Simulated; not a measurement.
Reactions of CH8BNSi (`CB(N)[SiH3]`).

Computed with an electronic-structure code on PBE0-D4/def2-TZVP structures; ΔE is electronic, products minus reactants. CBS: MP2 limit from def2 TZ/QZ plus the TZ coupled-cluster correction, frozen cores. This one scheme is used for every species. DFT in def2-TZVPP. For Ge outer-core shells are correlated without core-valence functions, which leaves a few kJ/mol of doubt a bond. Scalar relativity is left out up to krypton. Each species was taken in one conformer, which may not be the lowest.

```
                                                                          reaction  MP2/CBS(def2) (eV)  ωB97M-V (eV)  PBE0-D4 (eV)
`CB(N)[SiH3]` + `[CH3][GeH]([SiH3])[Cl]` → `CB(N)[SiH2][SiH3]` + `[CH3][GeH2][Cl]`                0.11          0.10          0.05
                                                  `CB(N)[SiH3]` → `CBN` + `[SiH2]`                2.42          2.20          2.45
                                         `CB(N)[SiH3]` + H₂S → `CB([SiH3])S` + NH₃                0.36          0.45          0.39
                                                       `CB(N)[SiH3]` → `CNB[SiH3]`                0.78          0.76          0.75
                                       `CB(N)[SiH3]` + `OCS` → `OCS[SiH3]` + `CBN`               -0.90         -0.83         -0.78
                                         `CB(N)[SiH3]` + CH₃NH₂ → `CNB(C)N` + SiH₄               -1.17         -1.15         -1.04
                                         `CB(N)[SiH3]` + H–F → `NB(F)[SiH3]` + CH₄               -1.31         -1.43         -1.35
                                   `CB(N)[SiH3]` + `CCCF` → `CCB(C)[SiH3]` + `NCF`                1.56          1.54          1.51
                                                     `CB(N)[SiH3]` → `BN(C)[SiH3]`                0.17          0.24          0.38
                     `CB(N)[SiH3]` + `ClC[SiH2]Cl` → `CB(N)Cl` + `[SiH3][SiH2]CCl`               -0.07         -0.08         -0.15
```

(1) Give the CCSD(T)/CBS values in the same order. (Best estimate.)

Largest T1 diagnostic: 0.014, for `[SiH2]`.

Results:

(1) Computed: 0.09, 2.27, 0.40, 0.74, -0.81, -1.11, -1.34, 1.55, 0.23, -0.09 eV.

Wall times of runs on species here (2 to 16 atoms): PBE0-D4/def2-TZVPP single point (25 runs), 0.15 to 7.5 s each; wB97M-V/def2-TZVPP single point (25 runs), 0.55 to 23 s each; PBE0-D4/def2-TZVP relaxation (25 runs), 0.6 s to 2.1 min each; PBE0-D4/def2-TZVP vibrational analysis (21 runs), 0.9 s to 4 min each. They ran on 2 to 4 threads of various AMD EPYC, Arm Neoverse and Intel Xeon processors (where recorded). Some hosts were shared with other jobs. The program was a development build.
